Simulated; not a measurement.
Trial structure: Ge3Si2, start arrangement: trapezoid, atoms in the order Si-Ge-Ge-Ge-Si.

```xyz
5

Si    -2.4455    -0.8510     0.0000
Ge    -1.2227     1.2765     0.0000
Ge     0.0000    -0.8510     0.0000
Ge     1.2227     1.2765     0.0000
Si     2.4455    -0.8510     0.0000
```
Charge 0, spin multiplicity 1.

Q: Describe the outcome of relaxing it with PBE-D3(BJ)/def2-TZVP, restricted.

A: After 6 energy evaluations the energy has fallen by 0.174 eV and the network of the start is kept, and the end is planar, 7 bonds (2 Ge with 3 neighbours, 1 Ge with 4 neighbours, 2 Si with 2 neighbours). The end point (C2v): minimum.

Final geometry:
```xyz
5

Si    -2.4752    -0.7197     0.0000
Ge    -1.2299     1.2206     0.0000
Ge     0.0000    -1.0017     0.0000
Ge     1.2299     1.2206     0.0000
Si     2.4752    -0.7197     0.0000
```

Another start of this set ends 1.96 eV lower at this level (a trigonal bipyramid with Si at the apices, 6 bonds (3 Ge with 2 neighbours, 2 Si with 3 neighbours)). The multiplicity was held at 1; other spin states were not compared, and one may lie lower. Bonds are judged by distance (1.2 times the sum of covalent radii, 1.32 for bridging hydrogen, 1.5 where pieces are held stiffly; atoms across a flat four-ring of two O, N, S or halogen bridges, and doubly bridged s-block atoms, are not joined).
